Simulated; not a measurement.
Consider the redistribution: `[SiH3][SiH]1CO1` + `[SiH3]CC[SiH2]Cl` → `Cl[SiH2][SiH]1CO1` + `[SiH3]CC[SiH3]`.

Program: an electronic-structure code. Geometries: PBE0-D4/def2-TZVP. ΔE: electronic, gas phase. CCSD(T)/CBS adds triple-zeta CCSD(T) − MP2 to the extrapolated MP2 energy (def2 sets, frozen cores). One conformer a species, not always the lowest.

```tsv
species	CCSD(T)/CBS(def2) energy (Eh)
`[SiH3][SiH]1CO1`	-694.95910
`[SiH3]CC[SiH2]Cl`	-1119.50876
`Cl[SiH2][SiH]1CO1`	-1154.19134
`[SiH3]CC[SiH3]`	-660.27249
```

Task: Work out ΔE.

Result: ΔE = (-1154.19134) + (-660.27249) − (-694.95910) − (-1119.50876) = 0.00403 Eh = +2.5 kcal/mol.

Largest T1 diagnostic among the species: 0.015.

The D4 term adds +1.2 kcal/mol with B3LYP and +0.7 kcal/mol with PBE0; it sums over pairs of atoms, weighted by their polarisabilities, and B3LYP, whose exchange is more repulsive, gets the larger term. In def2-TZVPP, CCSD(T) changes the Hartree–Fock value by +1.4 kcal/mol (the triples alone add +0.2 kcal/mol) and MP2 changes it by +1.5 kcal/mol.

B3LYP here is the variant with VWN-RPA as its local correlation; programs differ in this.

Wall-clock time of a run on species here: PBE0-D4/def2-TZVP vibrational analysis, 2.9 min. It ran on 2 threads of Arm Neoverse V1. Shared host; development build.
